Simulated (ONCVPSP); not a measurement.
# What one change does to a pseudopotential (Pa (Z = 91), ONCV)

```
Element                 : protactinium (Pa)
Generator               : ONCVPSP 4.0.1
Type                    : optimised norm-conserving Vanderbilt (ONCV)
Functional              : PBE
Relativity              : scalar-relativistic
Frozen core             : [Xe] 4f14 5d10
Valence charge          : 13
Reference configuration : 5f2 6s2 6p6 6d1 7s2
Partial waves           : 6s+7s: rc 2.70 bohr, ncon 4, nbas 8, qcut 3.9 1/bohr, 2 projectors; 6p: rc 3.00 bohr, ncon 3, nbas 7, qcut 5.7 1/bohr, 1 projector; 6d: rc 4.00 bohr, ncon 3, nbas 8, qcut 3.7 1/bohr, 1 projector; 5f: rc 1.40 bohr, ncon 4, nbas 7, qcut 8.9 1/bohr, 1 projector
Local potential         : polynomial inside 1.00 bohr (lpopt 3, dvloc0 -1 Ha)
Core correction         : none
```

All-electron outer shells of the reference configuration (PBE, scalar-relativistic, ld1.x):

```json
{"shell": "5d", "level (eV)": "-93.11", "outermost node (bohr)": "0.43", "outermost maximum (bohr)": "0.82"}
{"shell": "6s", "level (eV)": "-45.67", "outermost node (bohr)": "0.80", "outermost maximum (bohr)": "1.39"}
{"shell": "6p", "level (eV)": "-22.40", "outermost node (bohr)": "0.91", "outermost maximum (bohr)": "1.65"}
{"shell": "7s", "level (eV)": "-4.16", "outermost node (bohr)": "1.79", "outermost maximum (bohr)": "3.54"}
{"shell": "6d", "level (eV)": "-2.37", "outermost node (bohr)": "1.10", "outermost maximum (bohr)": "2.46"}
{"shell": "5f", "level (eV)": "-2.35", "outermost node (bohr)": "0.45", "outermost maximum (bohr)": "1.11"}
```

Change: local potential polynomial inside 1.10 bohr (lpopt 1, dvloc0 0 Ha).

Cutoffs: the cutoffs (Ha) at which the residual kinetic energy of the hardest occupied pseudo-wave falls to 1 and 0.1 mHa per electron; they do not see the model core or the augmentation charge, which bear on the density cutoff. Errors are all-electron minus pseudo energies relative to the spin-unpolarised reference configuration.

Question: How do hardness, ghosts and transferability respond?

Answer: The potential gets neither clearly harder nor softer (50 Ha and 98 Ha → 50 Ha and 98 Ha); the bound ghosts move from d, p, s to p, s; the lowest positive-energy flag moves from none to d at 0.9 eV; of the 3 tests that both files solve, the error grows in 0 and shrinks in 2 by more than 15 % and 0.3 meV (median size 4.4 → 2.7 meV). In the separable form a ghost depends on how the local part lies against the semilocal potential of the channel, so the choice of the local part can create or remove one.

```tsv
quantity	base	changed
cutoff, loose	50 Ha	50 Ha
cutoff, tight	98 Ha	98 Ha
bound ghosts	s, p, d	s, p
GHOST(+) flags under 300 eV	none	d at 0.9 eV
tests with a reliable result	3 of 4	3 of 4
error for 5f2 6s2 6p6 6d1 7s1, meV [ΔE 6.59 eV]	-4.4	-2.8
error for 5f2 6s2 6p6 6d1 7s0, meV [ΔE 18.41 eV]	-14	-0.8
error for 5f2 6s2 6p6 6d1.5 7s1.5, meV [ΔE 0.91 eV]	-2.7	-2.7
s: phases at 2.74 bohr within 0.05 rad from the reference energy up to (Ha; the scan ends near 5)	2.2	2.6
p: phases at 3.05 bohr within 0.05 rad from the reference energy up to (Ha; the scan ends near 5)	0.1	0.2
d: phases at 4.06 bohr within 0.05 rad from the reference energy up to (Ha; the scan ends near 5)	0.5	0.0
f: phases at 1.42 bohr within 0.05 rad from the reference energy up to (Ha; the scan ends near 5)	4.9	4.7
```

 A true bound ghost makes a file unfit for plane-wave use even where its test errors are small: the radial tests pick states by their node count and pass the ghost by.

Time and hardware: of two timed runs behind this, the shorter took 4.8 s of wall time and the longer 4.9 s, on one thread (processor not recorded).
